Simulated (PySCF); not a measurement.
Predicted microwave data (PBE0/pcSseg-1 in PySCF (dipole) on a GFN2-xTB geometry, gas phase) for one isomer of C6H8F3PS:

| Quantity | Value |
| --- | --- |
| Rotational constants | A = 1096, B = 590.1, C = 485.7 MHz |
| Dipole components | \|μa\| = 0.67 D, \|μb\| = 3.72 D, \|μc\| = 1.92 D |
| Inertial defect | -277.10 u·Å² |
| κ | -0.66 |

**Question.** Which candidate fits, each taken in the one conformer that was computed?
A. `[F:1][C:2]([F:3])=[C:4]([F:5])[P:6]1[CH2:7][CH2:8][S:9][CH2:10][CH2:11]1` with C2–C4–P6–C7 65°, C4–P6–C7–C8 163°, P6–C7–C8–S9 -72°, C7–C8–S9–C10 63°, C8–S9–C10–C11 -62°
B. `[CH2:1]=[CH:2][C@@H:3]1[C@H:4]([C:5]([F:6])([F:7])[F:8])[CH2:9][P@@H:10]1=[S:11]` with C1–C2–C3–C4 -124°, C2–C3–C4–C5 32°, C3–C4–C9–P10 -20°, C4–C9–P10–S11 141°, C2–C3–P10–C9 100°
C. `[CH2:1]=[CH:2][P@:3](=[S:4])([CH:5]1[CH2:6][CH2:7]1)[C:8]([F:9])([F:10])[F:11]` with C1–C2–P3–S4 110°, C2–P3–C5–C6 97°
D. `[CH3:1][CH:2]([CH3:3])[P@@:4]1(=[S:5])[CH:6]=[C:7]1[C:8]([F:9])([F:10])[F:11]` with C1–C2–P4–S5 61°
E. `[CH3:1][P@:2](=[S:3])([C:4]([F:5])=[C:6]([F:7])[F:8])[CH:9]1[CH2:10][CH2:11]1` with C1–P2–C4–F5 125°, C1–P2–C9–C10 -95°
F. `[CH3:1][P@:2]1(=[S:3])[CH2:4][CH:5]=[C:6]([C:7]([F:8])([F:9])[F:10])[CH2:11]1` with C1–P2–C4–C5 -83°, P2–C4–C5–C6 -17°, C5–C6–C11–P2 17°, C1–P2–C11–C6 83°

**Answer.** D. It is CC(C)[P@@]1(=S)C=C1C(F)(F)F, an asymmetric top, point group C1. The candidates at the same level (rigid rotor, commonest isotopes):

```csv
SMILES,A (MHz),B (MHz),C (MHz),μa (D),μb (D),μc (D),Δ (u·Å²),point group,rotor
C=C[P@](=S)(C1CC1)C(F)(F)F,966.9,728.0,688.7,2.03,1.78,3.56,-483.00,C1,asymmetric top
FC(F)=C(F)P1CCSCC1,1734,461.6,399.4,0.71,0.25,0.48,-120.97,C1,near-prolate asymmetric top
C=C[C@@H]1[C@H](C(F)(F)F)C[P@@H]1=S,1442,542.4,454.4,1.51,0.81,2.46,-170.00,C1,asymmetric top
C[P@](=S)(C(F)=C(F)F)C1CC1,1130,621.9,531.3,0.81,3.78,1.58,-308.82,C1,asymmetric top
C[P@]1(=S)CC=C(C(F)(F)F)C1,1812,429.6,421.9,1.21,2.75,1.10,-257.48,C1,near-prolate asymmetric top
CC(C)[P@@]1(=S)C=C1C(F)(F)F,1096,590.1,485.7,0.67,3.72,1.92,-277.10,C1,asymmetric top
```

`FC(F)=C(F)P1CCSCC1` has A 58 % too high; `C[P@](=S)(C(F)=C(F)F)C1CC1` has C 9 % too high; `C=C[P@](=S)(C1CC1)C(F)(F)F` has C 42 % too high; `C[P@]1(=S)CC=C(C(F)(F)F)C1` has A 65 % too high; `C=C[C@@H]1[C@H](C(F)(F)F)C[P@@H]1=S` has A 32 % too high. No structure here is proved a minimum.

Time and hardware: 6 timed runs behind this (PBE0/pcSseg-1 NMR shielding; inputs of 19 atoms) needed 49 s to 2.7 min of wall time each (median 81 s), on one thread of Arm Neoverse V1 or Arm Neoverse V2 (where recorded). Some hosts were shared with other jobs, which can slow a run.
